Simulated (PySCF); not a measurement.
H$_{3}$Al (SMILES [AlH3]), singlet, geometry from GFN2-xTB (such geometries of metal compounds can be far from the true shape).

PySCF was given this input:
```python
from pyscf import gto, scf, mp

mol = gto.Mole()
mol.atom = '''
    Al   -0.00000000   -0.00000000   -0.00000000
    H     0.64279377   -0.45514932    1.33855567
    H    -0.27575805    1.50677855   -0.25622634
    H    -0.36703572   -1.05162922   -1.08232933
'''
mol.basis = 'cc-pvqz'
mol.verbose = 4
mol.build()

mf = scf.RHF(mol)
mf.kernel()

pt = mp.MP2(mf, frozen=5)
pt.kernel()
print('E(MP2) = %.10f' % pt.e_tot)
mf.analyze()
```

Task: What does this run give for the total energy, nuclear repulsion energy, MP2 correlation energy, SCF-reference dipole moment, number of basis functions, SCF-reference HOMO energy?

Result: 
The total energy is -243.7477 Eh and the nuclear repulsion energy comes out as 13.8785 Eh. The MP2 correlation energy comes out as -0.1002 Eh. The SCF-reference dipole moment is 0.00 D. The number of basis functions comes out as 149 and the SCF-reference HOMO energy is -11.83 eV.
